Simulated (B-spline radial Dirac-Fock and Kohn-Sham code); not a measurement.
These are calculated numbers from a radial atomic solver; the model is Dirac-Fock ΔSCF + Breit + QED. Free atoms and ions in their tabulated ground configurations, energies from the vacuum level.

Problem. Order these levels by binding energy, lowest first.
A. Ru⁴⁺ 4s
B. Cm⁴⁺ 5d3/2
C. Po⁵⁺ 5d5/2
D. Hs⁵⁺ 5f5/2
E. Ra⁵⁺ 5d5/2
F. Te⁺ 4s

Solution. C (93.55 eV), D (111.2 eV), E (126.7 eV), A (142.8 eV), B (180.9 eV), F (197.1 eV).
